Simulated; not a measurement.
Results of a calculation; reference values are marked as such.
Species: neutral flerovium. Configuration: [Rn] 5f14 6d10 7s2 7p2 (a chosen configuration; the ground configuration is not known). Code: a radial shooting solver on a logarithmic mesh with Libxc functionals. Model: Dirac Kohn-Sham, PBE, spin-unpolarised, spherical densities, finite nucleus; open shells fill j = l - 1/2 first; Fermi nuclear charge, rms radius 6.1 fm (estimated from 0.836 A^(1/3) + 0.57 fm).

Unscreened Slater integrals over Kohn-Sham orbitals (hartree). Large and small components are both included. Empty in this configuration: 7p3/2.

| integral | value |
|---|---|
| F0(7p1/2,7p1/2) | 0.32155 |
| F0(7p1/2,6d5/2) | 0.38678 |
| G3(7p1/2,6d5/2) | 0.085088 |
| F0(7p1/2,7s1/2) | 0.35660 |
| G1(7p1/2,7s1/2) | 0.23026 |
| F0(7p1/2,6d3/2) | 0.39231 |
| G1(7p1/2,6d3/2) | 0.10061 |
| F0(7p1/2,7p3/2) | 0.24453 |
| G2(7p1/2,7p3/2) | 0.097870 |
| F0(6d5/2,6d5/2) | 0.55949 |
| F2(6d5/2,6d5/2) | 0.29609 |
| F4(6d5/2,6d5/2) | 0.19831 |
| F0(6d5/2,7s1/2) | 0.45919 |
| G2(6d5/2,7s1/2) | 0.16518 |
| F0(6d5/2,6d3/2) | 0.58018 |
| F2(6d5/2,6d3/2) | 0.30656 |
| G2(6d5/2,6d3/2) | 0.30454 |
| G4(6d5/2,6d3/2) | 0.20455 |
| F0(6d5/2,7p3/2) | 0.26670 |
| F2(6d5/2,7p3/2) | 0.071897 |
| G1(6d5/2,7p3/2) | 0.029622 |
| G3(6d5/2,7p3/2) | 0.022907 |
| F0(7s1/2,7s1/2) | 0.40762 |
| F0(7s1/2,6d3/2) | 0.46888 |
| G2(7s1/2,6d3/2) | 0.14450 |
| F0(7s1/2,7p3/2) | 0.25775 |
| G1(7s1/2,7p3/2) | 0.088234 |
| F0(6d3/2,6d3/2) | 0.60367 |
| F2(6d3/2,6d3/2) | 0.32121 |
| F0(6d3/2,7p3/2) | 0.26837 |
| F2(6d3/2,7p3/2) | 0.065728 |
| G1(6d3/2,7p3/2) | 0.021181 |
| G3(6d3/2,7p3/2) | 0.017650 |
| F0(7p3/2,7p3/2) | 0.20626 |
| F2(7p3/2,7p3/2) | 0.10519 |

Timing: the run behind this took 0.26 s of wall time on one thread (processor not recorded).
